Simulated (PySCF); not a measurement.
CH5MgNO, singlet, geometry from GFN2-xTB (such geometries of metal compounds can be far from the true shape).

Here is a job for PySCF.
```python
from pyscf import gto, scf, dft
from pyscf.prop import polarizability

mol = gto.Mole()
mol.atom = '''
    Mg    0.91986293    0.11420625    0.09575925
    O    -0.39551637   -0.26933166   -0.92112658
    C    -1.71280254   -0.49502796   -1.27611905
    H    -2.33890647    0.38407749   -1.07390941
    H    -1.75929014   -0.71125236   -2.35152557
    H    -2.13157079   -1.35229538   -0.73283989
    N     1.06622982    0.58732091    1.92059707
    H     0.61890244   -0.12127200    2.49420422
    H     0.54984709    1.44384201    2.09650707
'''
mol.basis = '6-31g'
mol.verbose = 4
mol.build()

mf = dft.RKS(mol)
mf.xc = 'pbe'
mf.kernel()
alpha = mf.Polarizability().polarizability()[2, 2]
print('alpha_zz =', alpha)
```

What does this run give for the number of basis functions, dipole moment, total energy, nuclear repulsion energy, HOMO-LUMO gap, Mulliken (on the basis functions themselves) charges in atom order?


```json
{
 "number_of_basis_functions": "50",
 "dipole_moment": "1.30 D",
 "total_energy": "-370.7806 Eh",
 "nuclear_repulsion_energy": "139.0129 Eh",
 "HOMO-LUMO gap": "2.05 eV",
 "Mulliken (on the basis functions themselves) charges in atom order": "Mg1 1.02, O2 -0.82, C3 -0.15, H4 0.13, H5 0.13, H6 0.13, N7 -1.01, H8 0.29, H9 0.29"
}
```
